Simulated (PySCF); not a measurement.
**Variants of one PySCF input: FrF**

Base input, run as `OMP_NUM_THREADS=1 python input.py` with PySCF 2.14:

```python
from pyscf import gto, scf, mp

mol = gto.M(
    atom='Fr 0 0 0; F 0 0 2.754',
    basis='cc-pvdz-dk',
    charge=0,
    spin=0,
    symmetry=True,
    verbose=4,
)
mf = scf.RHF(mol)
mf = mf.sfx2c1e()
mf.kernel()
mp.MP2(mf, frozen=35).kernel()
mf.dip_moment()
print('orbital energies (hartree):', mf.mo_energy[..., max(0, mol.nelec[1]-3):mol.nelec[0]+3].round(4))
```

Base result: E(SCF) = -24364.837033 Eh, 8 cycles, E(MP2) − E(SCF) = -0.21549 Eh, μz(SCF) = -10.55 D. Stability towards an unrestricted solution was not tested. The bond length is a typed value, not an optimised one.

Hardware: Arm Neoverse V2, 1 thread, shared host. Wall time 25 s, peak memory 0.17 GiB.

Each row names what differs from the base; energies in brackets are changes from the base.

| change | result | wall time (s) |
| --- | --- | --- |
| electric field along z (a.u.): none → 0.2; point-group symmetry: on → off [unsound on purpose] | the SCF does not converge, then it stops with AttributeError (module 'numpy.linalg' has no attribute 'linalg'. Did you mean: '_linalg'?) after the SCF | 25 |
| functional: none (Hartree–Fock) → b3lyp; SCF type: RHF → RKS; step after the SCF: mp2 → analyze | E(SCF) = -24372.349346 Eh, 10 cycles, μz(SCF) = -8.90 D | 28 |
| damping: none → 0.5 | E(SCF) = -24364.837033 Eh (+0.0000 eV), 12 cycles, E(MP2) − E(SCF) = -0.21549 Eh, μz(SCF) = -10.55 D | 24 |
